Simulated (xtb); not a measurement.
AlN, triplet, geometry from GFN2-xTB (such geometries of metal compounds can be far from the true shape); GFN2-xTB (xtb).

This input is right and runs as meant.

Here is a job for xtb.
```
$ xtb mol.xyz --gfn 2 --chrg 0 --uhf 2 --json

# file mol.xyz
2

Al    -0.00000000    -0.00000000    -0.59733836
N      0.00000000     0.00000000     1.10934267
```

It converges to -3.80230 Eh.

Edit:
```diff
-Al    -0.00000000    -0.00000000    -0.59733836
+Al   -0.00000000   -0.00000000
```

### Question
What does the program do after this edit?

### Answer
The z coordinate of atom 1 was lost. The program stops before any SCF cycle: `-1- Error: Could not parse coordinates from xyz file`.

Edit:
```diff
 # file mol.xyz
-2
+1
```

### Question
Predict the outcome of the edited job.

### Answer
The first line of the XYZ file counts one atom too few. The run ends without an error, but with the wrong result: -0.90533 Eh against -3.80230 Eh for the correct input (2.90 Eh). Signs: gap 0.00 eV in place of 3.04 eV.

Edit:
```diff
-Al    -0.00000000    -0.00000000    -0.59733836
+AI   -0.00000000   -0.00000000   -0.59733836
```

### Question
What does the program do after this edit?

### Answer
The element symbol of atom 1 was typed as AI. The program stops before any SCF cycle: `-1- Error: Cannot map symbol to atomic number`.

Edit:
```diff
-$ xtb mol.xyz --gfn 2 --chrg 0 --uhf 2 --json
+$ xtb mol.xyz --gfn 2 --uhf 2 --json
+# file .CHRG
+1
+
```

### Question
What happens when this is run?

### Answer
A .CHRG file left from another job sets the charge, as no --chrg was typed. The run ends without an error, but with the wrong result: -3.26617 Eh against -3.80230 Eh for the correct input (336.4 kcal/mol). Signs: gap 0.14 eV in place of 3.04 eV; gradient norm 0.019 Eh/bohr in place of 0.000 Eh/bohr.
